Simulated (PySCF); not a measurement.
CN, charge +1, singlet, geometry from GFN2-xTB (a state made from the parent by changing its charge); PySCF with MP2/6-31G.

Starting point, a job that works:

Input for PySCF:
```python
from pyscf import gto, scf, mp

mol = gto.M(
    atom='''
C    -0.000000   -0.000000   -0.593373
N     0.000000    0.000000    0.508605
''',
    basis='6-31g',
    charge=1,
    spin=0,
    verbose=4,
)

mf = scf.RHF(mol)
mf.kernel()

pt = mp.MP2(mf)
pt.kernel()
print('E(MP2) = %.10f' % pt.e_tot)
```

It converges to -91.82755 Eh.

Edit:
```diff
     charge=1,
-    spin=0,
+    spin=1,
 )
```

Problem. Predict the outcome of the edited job.

Solution. spin was given the multiplicity 2S+1, but PySCF reads 2S. The program stops before any SCF cycle: `RuntimeError: Electron number 12 and spin 1 are not consistent`.

Edit:
```diff
 mf = scf.RHF(mol)
+mf.max_cycle = 4
 mf.kernel()
```

Problem. Predict the outcome of the edited job.

Solution. max_cycle is too small for the SCF. The run doesn't converge: `SCF not converged.`.

Edit:
```diff
 mf = scf.RHF(mol)
+mf.max_cycle = 2
 mf.kernel()
```

Problem. What does the program do after this edit?

Solution. The correlated step ran on an unconverged SCF. The run doesn't converge: `SCF not converged.`.

Edit:
```diff
     charge=1,
-    spin=0,
+    spin=2,
 )
-mf = scf.RHF(mol)
+mf = scf.UHF(mol)
 mf.kernel()
```

Problem. What happens when this is run?

Solution. The spin was typed as 2, another state of the same parity. The run ends without an error, but with the wrong result: -91.78622 Eh against -91.82755 Eh for the correct input (25.93 kcal/mol). Signs: electrons (alpha, beta) 7, 5 in place of 6, 6; <S^2> 2.10 in place of 0.00; MP2 correlation energy -0.1250 Eh in place of -0.2769 Eh.
